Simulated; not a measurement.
Reactions of `CC1=NCS1`.

Computed with an electronic-structure code on PBE0-D4/def2-TZVP structures; ΔE is electronic, products minus reactants. CBS: MP2 limit from def2 TZ/QZ plus the TZ coupled-cluster correction, frozen cores. This one scheme is used for every species, atoms too. No spin–orbit coupling; open shells (•) take unrestricted orbitals. Spin–orbit coupling would lower the free atoms: a little for C, S. One conformer a species, not always the lowest.

Task: Order these by ΔE at CCSD(T)/CBS, lowest first. (An estimate is asked.)
A. `CC1=NCS1` → `C1=NCS1` + `[CH2]` (triplet)
B. `CC1=NCS1` + H–F → `FC1=NCS1` + CH₄
C. `CC1=NCS1` + H₂ → `C1=NCS1` + CH₄
D. `CC1=NCS1` → 3 C• + 5 H• + N• + S•
E. `CC1=NCS1` + `OB(O)S` → `COB(O)S` + `C1=NCS1`

Result: C (-0.35 eV), B (+0.44 eV), E (+0.83 eV), A (+4.86 eV), D (+41.23 eV).

Largest T1 diagnostic: 0.014, for `C1=NCS1`.

Wall-clock times of runs on species here: PBE0-D4/def2-TZVP vibrational analysis (8 runs), 0.15 s to 3.2 min each. They ran on 2 to 4 threads of various AMD EPYC and Arm Neoverse processors (where recorded). Some shared hosts; development build.
